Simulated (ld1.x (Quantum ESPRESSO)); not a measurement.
## Pseudopotential generation for fermium (Fm): PAW, revPBE, scalar-relativistic.

ld1.x (Quantum ESPRESSO) 7.5 input, shortened:

```
&input
   title='Fm', zed=100., rel=1, dft='REVPBE', iswitch=3,
   config='[Rn] 5f11 6d1 7s2 7p0'
 /
 &inputp
   pseudotype=3, lpaw=.true., tm=.true., lloc=-2, rcloc=2.60,
   nlcc=.true., new_core_ps=.true.,
   which_augfun='BG', rmatch_augfun=1.45
 /
6
6S  1  0   2.00   0.00  1.80  2.45  0.0
7S  2  0   2.00   0.00  1.80  2.45  0.0
6P  2  1   6.00   0.00  2.60  2.90  0.0
7P  3  1   0.00   0.00  2.60  2.90  0.0
6D  3  2   1.00   0.00  2.45  3.15  0.0
6D  3  2   0.00   4.45  2.45  3.15  0.0
 &test
   configts(1)='6s2 6p6 6d1 7s2 7p0'
 /
```

Problem. Does the generator finish with these settings?

Solution. Yes, a potential is produced and its reference levels are reproduced.

Problem. Estimate the cutoffs (Ry, on a coarse ladder) from which the occupation-weighted sum of valence levels, in a spherical-Bessel basis at the reference potential, stays within 10 and 1 mRy of its value at 400 Ry.

Solution. 15 Ry and 25 Ry.

Problem. Does the potential have ghost states?

Solution. No extra level below or beside the all-electron valence levels (s, p, d, f tested).

Problem. Is the overlap operator S = 1 + Σ q|β⟩⟨β| positive definite (Bessel basis up to 400 Ry)?

Solution. Yes: its lowest eigenvalue is 0.07 (p channel).

Problem. Which valence shell sets the plane-wave cutoff?

Solution. 7s: its level needs 18 Ry to come within 1 mRy, against 10 Ry for 6s.

Its largest configuration-test error is -69 meV (6s2 6p6 6d1 7s1 7p0). Test run stopped at test 4 of 7 (negative rho), 2 before it not solved. Not counted: 6s2 6p6 6d1 7s0 7p0 (solver errors, printed error -609 eV); 6s2 6p6 6d0 7s0 7p0 (solver errors, printed error -524 eV).

Cost: the run behind this took 5.8 s (wall time) on one thread (processor not recorded).
